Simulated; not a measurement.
Values are calculated unless marked as measured or tabulated.
Species: Ta3+. Configuration: [Kr] 4d10 4f14 5p6 5d2 6d2 (not the ground configuration). Code: a radial shooting solver on a logarithmic mesh with Libxc functionals. Model: Dirac Kohn-Sham, LDA (Slater exchange, Perdew-Wang correlation), spin-unpolarised, spherical densities, finite nucleus; open shells are shared between the two j in proportion to 2j + 1; Fermi nuclear charge, rms radius 5.3507 fm.

Radial electron density D(r) = 4 pi r^2 rho(r):

```
   r/bohr * D(r) (the largest magnitude, 132, reaches the edge; | marks zero)
 0.003255 |               *
  0.00382 |                   *
 0.004447 |                      *
 0.005219 |                          *
 0.006075 |                              *
 0.007073 |                                  *
   0.0083 |                                     *
 0.009662 |                                        *
  0.01134 |                                          *
   0.0132 |                                          *
  0.01549 |                                         *
  0.01803 |                                        *
  0.02099 |                                      *
  0.02464 |                                     *
  0.02868 |                                      *
  0.03366 |                                         *
  0.03918 |                                              *
  0.04598 |                                                   *
  0.05353 |                                                      *
  0.06232 |                                                      *
  0.07313 |                                                  *
  0.08514 |                                             *
  0.09991 |                                          *
   0.1163 |                                           *
   0.1365 |                                               *
   0.1589 |                                                  *
    0.185 |                                               *
   0.2171 |                                      *
   0.2527 |                             *
   0.2966 |                         *
   0.3452 |                          *
   0.4051 |                             *
   0.4717 |                             *
   0.5491 |                        *
   0.6444 |                *
   0.7501 |           *
   0.8803 |       *
    1.025 |     *
    1.203 |    *
      1.4 |  *
     1.63 | *
    1.913 |*
    2.227 *
    2.613 *
    3.042 *
     3.57 *
    4.156 *
    4.838 *
    5.677 *
    6.609 *
    7.756 *
    9.029 *
     10.6 *
```

D(r) has 5 maxima, at r = 0.0128, 0.0575, 0.160, 0.428, 3.57 bohr, and minima at 0.0248, 0.104, 0.301, 2.81 bohr, inside which lie 2.02, 11.15, 29.84, 68.21 electrons.

Time and hardware: the calculation behind this took 0.19 s (wall time) on one thread (processor not recorded).
